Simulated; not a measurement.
All-electron atom: the thorium ion Th10+ in [Kr] 4d10 4f14 5s2 5p5 5d10 6s2 6p1 (not the ground configuration). Calculated with a radial shooting solver on a logarithmic mesh with Libxc functionals: scalar-relativistic Kohn-Sham, PBE, spin-polarised, spherical densities, finite nucleus; open shells are filled with parallel spins first (spin-orbit coupling, left out, can overturn this in heavy ions); Fermi nuclear charge, rms radius 5.7848 fm.

Radial electron density D(r) = 4 pi r^2 rho(r):

| r (bohr) | D(r) (e/bohr) | spin D(r) |
|---|---|---|
| 0.001523 | 33.76 | 0.0000285 |
| 0.001759 | 40.20 | 0.0000801 |
| 0.002031 | 47.53 | 0.000169 |
| 0.002346 | 55.76 | 0.000317 |
| 0.002709 | 64.83 | 0.000559 |
| 0.003129 | 74.59 | 0.000948 |
| 0.003613 | 84.82 | 0.00157 |
| 0.004173 | 95.16 | 0.00253 |
| 0.004819 | 105.1 | 0.00402 |
| 0.005566 | 114.1 | 0.00630 |
| 0.006428 | 121.5 | 0.00973 |
| 0.007423 | 126.6 | 0.0148 |
| 0.008573 | 129.0 | 0.0221 |
| 0.009901 | 128.4 | 0.0325 |
| 0.01143 | 125.3 | 0.0467 |
| 0.01321 | 120.6 | 0.0655 |
| 0.01525 | 115.9 | 0.0892 |
| 0.01761 | 113.5 | 0.117 |
| 0.02034 | 115.5 | 0.147 |
| 0.02349 | 123.2 | 0.176 |
| 0.02713 | 136.4 | 0.195 |
| 0.03133 | 152.6 | 0.198 |
| 0.03618 | 167.2 | 0.176 |
| 0.04179 | 175.2 | 0.129 |
| 0.04826 | 173.2 | 0.0661 |
| 0.05574 | 162.2 | 0.0124 |
| 0.06437 | 148.0 | 0.00255 |
| 0.07434 | 139.2 | 0.0645 |
| 0.08585 | 142.1 | 0.192 |
| 0.09915 | 154.7 | 0.328 |
| 0.1145 | 166.5 | 0.378 |
| 0.1322 | 165.0 | 0.281 |
| 0.1527 | 146.1 | 0.0912 |
| 0.1764 | 119.7 | -0.0136 |
| 0.2037 | 102.6 | 0.133 |
| 0.2352 | 103.7 | 0.489 |
| 0.2717 | 114.9 | 0.754 |
| 0.3138 | 118.8 | 0.635 |
| 0.3624 | 105.1 | 0.216 |
| 0.4185 | 79.32 | -0.0111 |
| 0.4833 | 55.11 | 0.388 |
| 0.5582 | 41.21 | 1.28 |
| 0.6446 | 35.96 | 2.03 |
| 0.7444 | 32.61 | 2.09 |
| 0.8597 | 27.02 | 1.56 |
| 0.9929 | 19.71 | 1.02 |
| 1.147 | 13.01 | 0.862 |
| 1.324 | 8.089 | 0.987 |
| 1.529 | 4.754 | 1.03 |
| 1.766 | 2.505 | 0.817 |
| 2.04 | 1.098 | 0.474 |
| 2.356 | 0.3749 | 0.199 |
| 2.721 | 0.09405 | 0.0588 |
| 3.142 | 0.01634 | 0.0116 |
| 3.629 | 0.001859 | 0.00146 |
| 4.191 | 0.0001309 | 0.000111 |

D(r) has 4 maxima, at r = 0.00892, 0.0438, 0.122, 0.304 bohr, and minima at 0.0179, 0.0774, 0.217 bohr, inside which lie 1.85, 10.89, 30.19 electrons.

Cost: the calculation behind this took 0.49 s of wall time on one thread (processor not recorded).
